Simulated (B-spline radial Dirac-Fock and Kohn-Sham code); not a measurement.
Ionisation of each subshell: Ac¹⁴⁺

System: the Ac¹⁴⁺ ion, 1s2 2s2 2p6 3s2 3p6 3d10 4s2 4p6 4d10 4f14 5s2 5p6 5d7; nuclear rms radius 5.6697 fm (A = 227).

These are calculated numbers from a radial B-spline solver; the model is relaxed Dirac-Fock hole states (ΔSCF) with Breit and QED corrections and a finite nucleus. Correlation energy is missing from these numbers. Energies are counted from the vacuum level. Subshells whose hole state is unreliable or did not converge are left out.

All terms are in eV, carry their sign (relaxation lowers the binding energy) and add up to the binding energy; ⟨r⟩ is the mean radius of the orbital in the initial state.

```
subshell  −ε (Koopmans)  relaxation    Breit  self-energy  vacuum polarisation  binding energy  ⟨r⟩ (bohr)
      1s       107759.7      -94.36  -427.62      -298.78                71.17        107010.1       0.014
      2s        20251.1      -53.84   -52.14       -47.75                10.90         20108.3       0.059
   2p1/2        19486.5      -59.38   -86.21        -3.42                 1.11         19338.6       0.048
   2p3/2        16232.2      -53.96   -47.26        -4.29                -0.33         16126.4       0.058
      3s         5308.3      -27.62   -10.18       -11.21                 2.53          5261.8       0.154
   3p1/2         4962.6      -29.10   -17.23        -1.08                 0.29          4915.5       0.145
   3p3/2         4211.1      -26.15    -8.79        -1.13                -0.10          4174.9       0.163
   3d5/2         3507.5      -28.69    -4.98         0.33                -0.11          3474.0       0.146
      4s         1538.5       -9.51    -2.32        -2.95                 0.67          1524.4       0.337
   4p1/2         1383.3       -9.62    -4.00        -0.23                 0.07          1369.5       0.336
   4p3/2         1187.9       -8.15    -1.77        -0.25                -0.03          1177.7       0.370
   4d5/2          901.4       -7.98    -0.65         0.11                -0.03           892.8       0.380
   4f5/2          572.8       -8.52    -0.01         0.17                -0.02           564.4       0.373
   4f7/2          563.7       -8.28     0.26         0.14                -0.02           555.8       0.378
      5s          516.2       -1.61    -0.55        -0.73                 0.17           513.5       0.708
   5p1/2          453.5       -1.52    -0.89        -0.05                 0.02           451.1       0.735
   5p3/2          407.0       -1.18    -0.37        -0.05                -0.01           405.4       0.800
      5d          309.0       -0.90    -0.13         0.04                -0.01           308.0       0.900
```

For the deepest level, K (1s), the Breit terms make up -0.400 % of the binding energy, QED -0.213 % and orbital relaxation -0.088 %.

Going to the tabulated ground configuration of the next ion removes an electron from O4,5 (5d), computed at 308.0 eV. NIST lists 305 ± 3 eV as the ionisation energy of this species (theoretical), -3.03 eV from the computed value. Where a p, d or f shell is open in either ion the computed value averages over both j values and all terms, while the table refers to the lowest levels; that difference holds spin-orbit splitting (largest in heavy or highly charged ions), term energies where several electrons share open shells, and correlation, and it can reach 10 % or more.
